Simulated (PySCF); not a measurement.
Intended: BaF₂, triplet, geometry from GFN2-xTB (such geometries of metal compounds can be far from the true shape) (a higher spin typed on purpose: for a closed-shell molecule this is an excited state) (core potentials on Ba), HF/def2-SVP, IEF-PCM(water) (PySCF).

The PySCF input:
```python
from pyscf import gto, scf, solvent

mol = gto.M(
    atom='''
Ba    0.000000    0.000000    0.000000
F    -0.000000   -0.000000   -2.065829
F     0.000000    0.000000    2.065829
''',
    basis='def2-svp',
    ecp={'Ba': 'def2-svp'},
    charge=0,
    spin=2,
    verbose=4,
)

mf = scf.UHF(mol)
mf.PCM()
mf.kernel()
```

The log (banner, timings and long lists left out):

```
PySCF version 2.14.0

[INPUT] verbose = 4
[INPUT] num. atoms = 3
[INPUT] num. electrons = 28
[INPUT] charge = 0
[INPUT] spin (= nelec alpha-beta = 2S) = 2
[INPUT] symmetry False subgroup None
[INPUT] Mole.unit = angstrom
[INPUT] Symbol           X                Y                Z      unit          X                Y                Z       unit  Magmom
[INPUT]  1 Ba     0.000000000000   0.000000000000   0.000000000000 AA    0.000000000000   0.000000000000   0.000000000000 Bohr   0.0
[INPUT]  2 F      0.000000000000   0.000000000000  -2.065829000000 AA    0.000000000000   0.000000000000  -3.903851030184 Bohr   0.0
[INPUT]  3 F      0.000000000000   0.000000000000   2.065829000000 AA    0.000000000000   0.000000000000   3.903851030184 Bohr   0.0

nuclear repulsion = 56.4826880675313
number of shells = 21
number of NR pGTOs = 97
number of NR cGTOs = 51
basis = def2-svp
ecp = {'Ba': 'def2-svp'}

******** <class 'pyscf.scf.uhf.UHF'> ********
method = UHF
initial guess = minao
damping factor = 0
level_shift factor = 0
DIIS = <class 'pyscf.scf.diis.CDIIS'>
diis_start_cycle = 1
diis_space = 8
diis_damp = 0
SCF conv_tol = 1e-09
SCF conv_tol_grad = None
SCF max_cycles = 50
direct_scf = True
direct_scf_tol = 1e-13
number electrons alpha = 15  beta = 13
Set gradient conv threshold to 3.16228e-05
init E= -213.365073586874

cycle= 1 E= -223.613199661407  delta_E= -10.2  |g|= 0.438  |ddm|=  1.7
cycle= 2 E= -223.665904275192  delta_E= -0.0527  |g|= 0.256  |ddm|= 0.559
cycle= 3 E= -223.687658911225  delta_E= -0.0218  |g|= 0.045  |ddm|= 0.205
cycle= 4 E= -223.690245782566  delta_E= -0.00259  |g|= 0.0182  |ddm|= 0.146
cycle= 5 E= -223.690747168003  delta_E= -0.000501  |g|= 0.00339  |ddm|= 0.0919
cycle= 6 E= -223.690767568041  delta_E= -2.04e-05  |g|= 0.00105  |ddm|= 0.0178
cycle= 7 E= -223.690769526942  delta_E= -1.96e-06  |g|= 0.00023  |ddm|= 0.00765
cycle= 8 E= -223.690769607155  delta_E= -8.02e-08  |g|= 3.68e-05  |ddm|= 0.00209
cycle= 9 E= -223.69076960952  delta_E= -2.36e-09  |g|= 5.81e-06  |ddm|= 0.000389
cycle= 10 E= -223.690769609593  delta_E= -7.35e-11  |g|= 1.62e-06  |ddm|= 6.97e-05
Extra cycle  E= -223.690769609598  delta_E= -4.83e-12  |g|= 7.47e-07  |ddm|= 1.24e-05
converged SCF energy = -223.690769609598  <S^2> = 2.0427742  2S+1 = 3.0283819
```

**Question.** Why isn't this the intended calculation, and what should change?

**Answer.** mf.PCM() returns a new object, which wasn't kept. The run ends without an error, but with the wrong result: -223.69077 Eh against -223.69583 Eh for the correct input (3.18 kcal/mol). Mend: mf = mf.PCM().
```diff
 mf = scf.UHF(mol)
-mf.PCM()
+mf = mf.PCM()
+mf.with_solvent.method = 'IEF-PCM'
+mf.with_solvent.eps = 78.3553
 mf.kernel()
```
